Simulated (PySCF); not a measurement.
**Fractional electron number in Po²⁺ (polonium, charge +2)**

The 6p alpha orbital of [Xe] 4f14 5d10 6s2 6p2 is emptied in steps (occupation f), with all orbitals relaxed, ending at [Xe] 4f14 5d10 6s2 6p1. All numbers are calculated (PySCF 2.14, scalar relativity through the core potential, in aug-cc-pVTZ-PP with ECP60MDF). The exact energy is a straight line in f; departures are measured from the line between the end points of the same method.

| f | UHF (eV) | LDA (eV) | PBE (eV) | PBE0 (eV) | r2SCAN (eV) | LC-wPBE (eV) | BHandHLYP (eV) | wB97X (eV) | r2SCAN0 (eV) |
| --- | --- | --- | --- | --- | --- | --- | --- | --- | --- |
| 1 | 0.000 | 0.000 | 0.000 | 0.000 | 0.000 | 0.000 | 0.000 | 0.000 | 0.000 |
| 0.9 | 0.031 | -0.399 | -0.388 | -0.283 | -0.363 | -0.042 | -0.190 | -0.073 | -0.268 |
| 0.7 | 0.071 | -0.933 | -0.904 | -0.659 | -0.839 | -0.095 | -0.443 | -0.171 | -0.618 |
| 0.5 | 0.084 | -1.110 | -1.075 | -0.782 | -0.986 | -0.109 | -0.528 | -0.205 | -0.724 |
| 0.3 | 0.070 | -0.932 | -0.902 | -0.654 | -0.815 | -0.087 | -0.443 | -0.173 | -0.597 |
| 0.1 | 0.030 | -0.399 | -0.386 | -0.279 | -0.344 | -0.036 | -0.190 | -0.073 | -0.251 |
| 0 | 0.000 | 0.000 | 0.000 | 0.000 | 0.000 | 0.000 | 0.000 | 0.000 | 0.000 |

Q: For r2SCAN0, how does the orbital energy at f = 1 compare with the removal energy?

A: −ε = 23.337 eV against a total-energy difference of 26.328 eV. By Janak's theorem ε = ∂E/∂f, so the gap between them reflects the curvature. Along the path −ε is 23.961 (f = 0.9), 25.195 (f = 0.7), 26.392 (f = 0.5), 27.521 (f = 0.3), 28.583 (f = 0.1) eV.

```tsv
method	E(f=0) − E(f=1) (eV)	−ε at f=1 (eV)	−ε at f=0.5 (eV)
UHF	25.601	25.944	25.597
LDA	26.366	21.934	26.367
PBE	26.119	21.812	26.126
PBE0	26.185	23.037	26.199
r2SCAN	26.274	22.222	26.348
LC-wPBE	26.264	25.794	26.285
BHandHLYP	26.112	24.003	26.112
wB97X	25.894	25.086	25.889
r2SCAN0	26.328	23.337	26.392
```

Reference removal energy between the ground levels: 27.3 ± 0.7 eV (semi-empirical (NIST evaluation); NIST Atomic Spectra Database, ionization energies). The calculation has no spin-orbit coupling. UHF lacks correlation.

Cost: 9 timed runs behind this took 0.68 to 15 s of wall time each (median 7.4 s), on one thread of Arm Neoverse V1. The hosts were shared, so the times are rough.
